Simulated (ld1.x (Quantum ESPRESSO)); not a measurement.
Hf: excitation energies, all-electron against PAW

Hf, PAW, made with ld1.x (Quantum ESPRESSO) 7.5 (PBE, fully relativistic). Core [Kr] 4d10 4f14, reference 5s2 5p6 5d2 6s2 6p0. Waves: 5s (bound): rcut 1.50, rcutus 1.65 bohr; 6s (bound): rcut 1.50, rcutus 1.65 bohr; 5p (bound): rcut 2.60, rcutus 2.80 bohr; 6p (bound, empty): rcut 2.60, rcutus 2.80 bohr; 5d (bound): rcut 1.95, rcutus 2.15 bohr; 5d channel at 2.95 Ry: rcut 1.95, rcutus 2.15 bohr. Local part: all-electron potential smoothed inside 2.50 bohr (lloc = -1). Core correction: a·sin(br)/r model core inside 1.70 bohr. Augmentation charge: BESSEL, radius 1.40 bohr.

Open shells are filled in proportion to 2j + 1 (rel_dist='average').

Energies are relative to the spin-unpolarised reference configuration 5s2 5p6 5d2 6s2 6p0; without spin polarisation the order of configurations can differ from experiment. Not all tests gave a result: test run stopped at test 5 of 7 (negative rho), 1 before it not solved. Left out of the table: 5s2 5p6 5d1 6s0 6p0 (solver errors, printed error -672 eV).

| valence configuration | charge | ΔE all-electron (eV) | error AE − PS (meV) |
| --- | --- | --- | --- |
| 5s2 5p6 5d2 6s1 6p0 | +1 | 7.980 | +0.2 |
| 5s2 5p6 5d2 6s0 6p0 | +2 | 22.160 | -0.3 |
| 5s2 5p6 5d3 6s1 6p0 | 0 | 2.589 | -4.3 |

Levels in the configuration 5s2 5p6 5d2 6s0 6p0:

```csv
level,all-electron (eV),pseudo (eV)
5s j=1/2,-81.916,-81.943
5p j=1/2,-56.194,-56.206
5p j=3/2,-48.408,-48.418
5d j=3/2,-17.045,-17.054
5d j=5/2,-16.467,-16.477
```

The ghost test of this file was not conclusive.

Time and hardware: the calculation behind this took 3.2 s on one thread (processor not recorded).
